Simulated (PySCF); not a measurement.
**Computed structure and properties of Gd(mal)3**

System: Gd(mal)3 (singlet in the valence; each metal's 4f electrons, 7 of them, lie in its core potential, out of spins and levels); start: template (D3). Method: PySCF 2.14.0, RKS PBE0, Gd lcecp-1-SVP with ECP53, O def2-SVP, C def2-SVP, H def2-SVP; non-relativistic Hamiltonian with scalar-relativistic core potentials where named; density fitting; no spin-orbit coupling.

Input of the relaxation:

```python
mol = gto.M(atom='''
Gd     0.00000     0.00000    -0.00000
O      2.03797    -0.69998     1.21240
O      2.03796     0.70000    -1.21240
C      3.29796    -0.62000     1.07390
C      3.29795     0.62002    -1.07390
C      3.95798     0.00001     0.00000
H      3.89795    -1.08499     1.87930
H      3.89794     1.08502    -1.87930
H      5.03798     0.00002     0.00000
O     -0.41278     2.11492     1.21240
O     -1.62520     1.41493    -1.21240
C     -1.11205     3.16611     1.07390
C     -2.18593     2.54610    -1.07390
C     -1.97900     3.42771    -0.00000
H     -1.00934     3.91822     1.87930
H     -2.88863     2.83321    -1.87930
H     -2.51901     4.36301    -0.00000
O     -1.62519    -1.41494     1.21240
O     -0.41277    -2.11493    -1.21240
C     -2.18591    -2.54612     1.07390
C     -1.11202    -3.16612    -1.07390
C     -1.97898    -3.42772    -0.00000
H     -2.88861    -2.83323     1.87930
H     -1.00931    -3.91823    -1.87930
H     -2.51897    -4.36303    -0.00000''',
    basis={'Gd': 'lcecp-1-SVP', 'O': 'def2-SVP', 'C': 'def2-SVP', 'H': 'def2-SVP'},
    ecp={'Gd': 'lcecp-1-SVP'},
    charge=0, spin=0)
mf = dft.RKS(mol, xc='PBE0')
mf.grids.atom_grid = (50, 194)  # f atoms: unpruned, at least (60, 302)
mf = mf.density_fit()  # fitting sets: Gd AutoAux, O def2-universal-JKFIT, C def2-universal-JKFIT, H def2-universal-JKFIT
mf.conv_tol = 1e-08; mf.max_cycle = 55
mf.kernel(dm0)  # dm0: converged density of the start geometry
# quasi-Newton relaxation in Cartesian coordinates to a largest gradient under 0.00045 Eh/bohr, steps kept in the point group
```

Run from Python with OMP_NUM_THREADS=8; the lines above give its settings. Where DIIS fails, smearing, a level shift and second-order steps follow.
It took 6.2 min on 8 threads of Arm Neoverse V1, with other jobs on the host, from the converged density of the start.

Course of the relaxation:

| step | energy above end (eV) | largest force component within the symmetry (eV/Å) |
| --- | --- | --- |
| 0 | 0.8221 | 1.035 |
| 1 | 0.4580 | 0.585 |
| 2 | 0.1423 | 0.252 |
| 3 | 0.0656 | 0.445 |
| 4 | 0.0283 | 0.384 |
| 5 | 0.0102 | 0.091 |
| 6 | 0.0036 | 0.070 |
| 7 | 0.0013 | 0.054 |
| 8 | 0.0006 | 0.014 |
| 9 | 0.0005 | 0.014 |
| 10 | 0.0003 | 0.034 |
| 11 | 0.0001 | 0.045 |
| 12 | 0.0000 | 0.027 |
| 13 | 0.0000 | 0.006 |

Relaxed geometry (D3):

```xyz
25

Gd    0.0000    0.0000    0.0000
O     1.8476   -0.6126    1.2506
O     1.8476    0.6126   -1.2506
C     3.0969   -0.5393    1.1033
C     3.0968    0.5393   -1.1033
C     3.7704    0.0000    0.0000
H     3.7195   -0.9425    1.9275
H     3.7195    0.9425   -1.9275
H     4.8610    0.0000    0.0000
O    -0.3932    1.9064    1.2506
O    -1.4544    1.2937   -1.2506
C    -1.0814    2.9516    1.1033
C    -2.0155    2.4123   -1.1033
C    -1.8852    3.2652    0.0000
H    -1.0435    3.6925    1.9275
H    -2.6760    2.7499   -1.9275
H    -2.4305    4.2097    0.0000
O    -1.4543   -1.2937    1.2506
O    -0.3932   -1.9064   -1.2506
C    -2.0154   -2.4123    1.1033
C    -1.0814   -2.9516   -1.1033
C    -1.8852   -3.2653    0.0000
H    -2.6760   -2.7500    1.9275
H    -1.0435   -3.6925   -1.9275
H    -2.4305   -4.2097    0.0000
```

```tsv
contact	Å
Gd1–O2 (mal)	2.314
Gd1–O10 (mal)	2.314
Gd1–O18 (mal)	2.314
```

On the finer grid (75, 302):

```json
{"HOMO": "-6.82 eV", "LUMO": "-1.64 eV", "Dipole about the centre of mass": "0.00 D", "Set of Mulliken populations of Gd1 outside the core potential": "s 2.22, p 6.32, d 1.04, f 0.07", "D3(BJ) dispersion energy (not in the energies)": "-0.698 eV"}
```

| atom | Mulliken (e) | Löwdin (e) | spin (e) |
| --- | --- | --- | --- |
| Gd1 | 1.35 | 0.58 | 0.00 |
| O2 | -0.42 | -0.20 | 0.00 |
| O3 | -0.42 | -0.20 | 0.00 |
| C4 | 0.26 | 0.16 | 0.00 |
| C5 | 0.26 | 0.16 | 0.00 |
| C6 | -0.22 | -0.21 | 0.00 |
| H7 | 0.04 | 0.02 | 0.00 |
| H8 | 0.04 | 0.02 | 0.00 |
| H9 | 0.03 | 0.04 | 0.00 |
| O10 | -0.42 | -0.20 | 0.00 |
| O11 | -0.42 | -0.20 | 0.00 |
| C12 | 0.26 | 0.16 | 0.00 |
| C13 | 0.26 | 0.16 | 0.00 |
| C14 | -0.22 | -0.21 | 0.00 |
| H15 | 0.04 | 0.02 | 0.00 |
| H16 | 0.04 | 0.02 | 0.00 |
| H17 | 0.03 | 0.04 | 0.00 |
| O18 | -0.42 | -0.20 | 0.00 |
| O19 | -0.42 | -0.20 | 0.00 |
| C20 | 0.26 | 0.16 | 0.00 |
| C21 | 0.26 | 0.16 | 0.00 |
| C22 | -0.22 | -0.21 | 0.00 |
| H23 | 0.04 | 0.02 | 0.00 |
| H24 | 0.04 | 0.02 | 0.00 |
| H25 | 0.03 | 0.04 | 0.00 |

The 4f levels lie in the core potential and are missing. Their spin isn't counted.

On the grid (50, 194), as all that follows. Harmonic modes: a minimum within the noise of the softest modes; lowest 30 cm⁻¹ (negative: unstable), highest 3242 cm⁻¹, zero-point energy 4.686 eV.

Taking off one mal (charge -1, singlet; the rest: singlet) in vacuum, both parts rigid, costs 8.67 eV; the small basis without counterpoise inflates it. Most of it is the attraction of opposite charges; other ways to part are cheaper, and one spin state was tried for the rest.

Rigid scan of mal along the line from its metal, all other atoms held (where the atom bridges, its other bond changes as well):

```
distance to the donors' midpoint (Å)  energy (eV)
                                1.55        0.771
                                1.65        0.310
                                1.75        0.070
                                1.85        0.000
                                1.95        0.058
                                2.05        0.209
                                2.25        0.681
                                2.55        1.557
                                2.95        2.673
                                3.45        3.771
```

One start shape was tried, so this needn't be the lowest isomer.

An lcecp potential fixes the number of 4f electrons, so in runs with it no electron can move into or out of that shell.
